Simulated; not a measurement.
Geometry optimisation, DFT PBE, scalar-relativistic, plane waves, PAW.

Input file:

```yaml
crystal:
  lattice:
    - [6.7, 0.0, 0.0]
    - [-3.35, 5.80237, 0.0]
    - [0.0, 0.0, 14.15]
  atoms:
    - { symbol: Nb, position: [0.0, 0.0, 0.1819788] }
    - { symbol: S, position: [0.3333333, 0.1666667, 0.2932862] }
    - { symbol: S, position: [0.3333333, 0.1666667, 0.0706714] }
    - { symbol: Nb, position: [0.0, 0.5, 0.1819788] }
    - { symbol: S, position: [0.3333333, 0.6666667, 0.2932862] }
    - { symbol: S, position: [0.3333333, 0.6666667, 0.0706714] }
    - { symbol: Nb, position: [0.5, 0.0, 0.1819788] }
    - { symbol: S, position: [0.8333333, 0.1666667, 0.2932862] }
    - { symbol: S, position: [0.8333333, 0.1666667, 0.0706714] }
    - { symbol: Nb, position: [0.5, 0.5, 0.1819788] }
    - { symbol: S, position: [0.8333333, 0.6666667, 0.2932862] }
    - { symbol: S, position: [0.8333333, 0.6666667, 0.0706714] }
    - { symbol: C, position: [0.0970625, 0.9023001, 0.3498233] }
    - { symbol: H, position: [0.1003585, 0.9108434, 0.4275618] }
basis:
  ecutwfc: 420.0
kpoints:
  mp_grid: { grid: [4, 4, 1] }
hamiltonian:
  xc: pbe
scf:
  occupations: { method: gaussian, width: 0.05 }
  lower_state_search: "off"
relax:
  f_tol: 0.03
  max_steps: 60
  adjacent_minimum: "off"
```

Run as:

```bash
$ dft run input.yaml --threads 4 --pin off --max-ram 10240MiB --backend cpu --events-out ev --progress --plain --runs-dir out
```

Task: Where does it end, and by what steps?

Result: The forces met the threshold. Limits of this set-up: coarse k mesh, slab without dipole correction, odd electron count without spin, a typed lattice constant that wasn't relaxed here. After 9 steps the energy has fallen by 1.829 eV; H14 moved furthest, 1.14 Å.

| step | energy less start (eV) | largest force component (eV/Å) | accepted |
| --- | --- | --- | --- |
| 0 | 0.0000 | 2.024 | yes |
| 1 | -0.6921 | 1.475 | yes |
| 2 | -1.1693 | 0.773 | yes |
| 3 | -1.4349 | 0.494 | yes |
| 4 | -1.6286 | 0.402 | yes |
| 5 | -1.7720 | 0.302 | yes |
| 6 | -1.8267 | 0.161 | yes |
| 7 | -1.8276 | 0.107 | yes |
| 8 | -1.8292 | 0.043 | yes |
| 9 | -1.8293 | 0.013 | yes |

```xyz
14
Lattice="6.7000 0.0000 0.0000 -3.3500 5.8024 0.0000 0.0000 0.0000 14.1500" Properties=species:S:1:pos:R:3
Nb 0.090 -0.049 2.586
S 1.848 0.775 4.296
S 1.788 0.922 1.068
Nb -1.493 2.862 2.578
S 0.136 3.793 4.189
S 0.171 3.773 1.010
Nb 3.477 -0.134 2.578
S 5.012 0.977 4.120
S 5.135 0.907 1.028
Nb 1.756 2.858 2.631
S 3.606 3.819 4.296
S 3.448 3.798 1.068
C -2.932 5.564 4.736
H -3.342 5.800 5.718
```

Whether the end is a true minimum wasn't checked by a vibrational analysis.

Time of the run: 46 s on 4 threads of Intel(R) Xeon(R) Platinum 8259CL CPU @ 2.50GHz (Skylake/Cascade Lake), with other jobs on the host, peak memory 1.2 GiB.
